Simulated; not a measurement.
`[GaH2][SnH3]` + `FCS` → `FC[S][SnH3]` + `[GaH3]`  (cleavage of the Sn–Ga bond)

Gas-phase electronic energies from the program, PBE0-D4/def2-TZVP geometries. CCSD(T)/CBS adds triple-zeta CCSD(T) − MP2 to the extrapolated MP2 energy (def2 sets, frozen cores). Functionals use def2-TZVPP. B3LYP here is the variant with VWN-RPA as its local correlation; programs differ in this. def2 core potentials past Kr. For Ga, Sn outer-core shells are correlated without core-valence functions, which leaves a few kJ/mol of doubt a bond. Scalar relativity is left out up to krypton. Each species was taken in one conformer, which may not be the lowest.

`[GaH2][SnH3]`:

Cartesian coordinates in Å:
```
Ga -0.570 1.150 -0.856
Sn 0.400 -0.815 0.578
H 0.078 2.581 -0.769
H -1.810 0.931 -1.797
H -0.097 -2.360 0.037
H 2.111 -0.814 0.602
H -0.112 -0.672 2.206
```

`FCS`:

Cartesian coordinates in Å:
```
F 0.277 -1.243 -0.846
C 0.453 -0.115 -0.080
S -0.917 0.203 1.025
H 0.613 0.729 -0.751
H 1.330 -0.261 0.555
H -1.756 0.687 0.096
```

`FC[S][SnH3]`:

Cartesian coordinates in Å:
```
F -1.977 -0.369 -0.462
C -1.368 0.840 -0.206
S -0.249 0.769 1.199
Sn 1.377 -0.758 0.283
H -2.141 1.569 0.047
H -0.845 1.146 -1.114
H 2.818 -0.481 1.148
H 0.855 -2.367 0.471
H 1.530 -0.350 -1.366
```

`[GaH3]`:

Z-matrix (Å, degrees):
```
Ga
H 1 1.568
H 1 1.568 2 120.0
H 1 1.568 2 120.0 3 -179.9
```

(1) Is it downhill or uphill in electronic energy at CCSD(T)/CBS, and by how much? (Best estimate.)

(2) What do these levels give: PBE0-D4, B3LYP-D4, B2PLYP, r2SCAN, PBE0, MP2/def2-TZVPP, SCS-MP2/def2-TZVPP, CCSD/def2-TZVPP, CCSD(T)/def2-TZVPP, MP2/def2-QZVPP, SCS-MP2/def2-QZVPP, CCSD/CBS(def2)? (Best estimate.)

Largest T1 diagnostic among the species: 0.014.

Results:

(1) Computed: Nearly level: ΔE = -0.2 kcal/mol.

(2) The calculation gave: PBE0-D4 0.7, B3LYP-D4 0.0, B2PLYP 0.3, r2SCAN -0.1, PBE0 1.4, MP2/def2-TZVPP -0.8, SCS-MP2/def2-TZVPP -0.8, CCSD/def2-TZVPP 0.6, CCSD(T)/def2-TZVPP 0.2, MP2/def2-QZVPP -1.1, SCS-MP2/def2-QZVPP -1.2, CCSD/CBS(def2) 0.3 kcal/mol.

The D4 term adds −1.3 kcal/mol with B3LYP and −0.7 kcal/mol with PBE0; it sums over pairs of atoms, weighted by their polarisabilities, and B3LYP, whose exchange is more repulsive, gets the larger term.

Wall times of runs on species here (4 to 9 atoms): PBE0-D4/def2-TZVPP single point (4 runs), 0.75 to 3.9 s each on 2 threads; B3LYP-D4/def2-TZVPP single point (4 runs), 1.1 to 7 s each on 2 threads; MP2/def2-QZVPP single point (2 runs), 7 to 13 s each on 2 threads; PBE0-D4/def2-TZVP relaxation (4 runs), 2.3 to 15 s each on 2 threads, plus one NVIDIA H100 GPU for one of the runs; CCSD(T)/def2-QZVPP single point (2 runs), 18 to 29 s each on 2 threads, plus one NVIDIA H100 GPU for one of the runs; PBE0-D4/def2-TZVP vibrational analysis (3 runs), 14 to 66 s each on 2 threads. They ran on various AMD EPYC and Arm Neoverse processors (where recorded). Some hosts and some GPUs were shared, and the program was a development build.
